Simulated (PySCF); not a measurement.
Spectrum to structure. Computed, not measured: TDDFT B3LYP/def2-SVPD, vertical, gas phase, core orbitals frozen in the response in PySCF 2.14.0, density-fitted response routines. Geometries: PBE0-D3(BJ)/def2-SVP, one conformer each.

| state | ν̃ (cm⁻¹) | f | main configurations (H = HOMO, L = LUMO) |
| --- | --- | --- | --- |
| S1 | 43740 | 0.0082 | H→L (92%) |
| S2 | 47790 | 0.076 | H→L+1 (81%), H-1→L (10%) |
| S3 | 49200 | 0.0037 | H-1→L (70%), H-1→L+1 (14%), H→L+1 (13%) |
| S4 | 50790 | 0.028 | H-1→L+1 (47%), H-2→L+1 (16%), H-2→L (12%) |
| S5 | 50940 | 0.013 | H-2→L+1 (34%), H-1→L+1 (28%), H-2→L (20%) |
| S6 | 51610 | 0.0046 | H→L+2 (88%) |
| S7 | 52710 | 0.017 | H→L+3 (92%) |
| S8 | 53440 | 0.020 | H-2→L+2 (84%) |
| S9 | 54370 | 0.253 | H-2→L (39%), H-2→L+1 (29%), H-2→L+5 (9%) |
| S10 | 55260 | 0.057 | H→L+4 (48%), H→L+5 (35%) |

Question: Which candidate is it?
A. `CSC1=CC=C(F)C=C1`
B. `FC(=C(F)F)P(CCP)C`
C. `FC(F)(F)P(CP)C1CC1`

Answer: B. Its S1 lies at 5.42 eV; the nearest of the others has S1 at 6.12 eV. S1 is HOMO→LUMO (92%). Löwdin shares by element: HOMO phosphorus 62%, carbon 17% or more (atoms not listed hold the other 21%); LUMO carbon 50% or more, phosphorus 11% or more (atoms not listed hold the other 39%). At the same level the other candidates give, for their lowest levels:
- `FC(F)(F)P(CP)C1CC1`: 6.12 eV (f 0.017); 6.28 eV (f 0.040); 6.46 eV (f 0.067); 6.74 eV (f 0.113); 6.87 eV (f 0.074); T1 5.31 eV; HOMO -7.23, LUMO -0.26 eV
- `CSc1ccc(F)cc1`: 4.35 eV (f 0.020); 5.02 eV (f 0.126); 5.05 eV (f 0.109); 5.51 eV (f 0.002); 5.86 eV (f 0.013); HOMO -5.93, LUMO -0.87 eV

The values belong to the conformer `[CH3:1][P:2]([CH2:3][CH2:4][PH2:5])[C:6]([F:7])=[C:8]([F:9])[F:10]`: C1–P2–C3–C4 66°, P2–C3–C4–P5 58°, C1–P2–C6–F7 50°, H–P5–C4–C3 43°, H–P5–C4–C3 -51°.
Triplets come from the Tamm–Dancoff approximation.

Run times: 3 timed runs behind this (TDDFT B3LYP/def2-SVPD; inputs of 16 to 19 atoms) took 57 s to 8.6 min of wall time each, on one thread of Arm Neoverse V1 or Intel Xeon 6975P-C. The hosts were shared with other jobs.
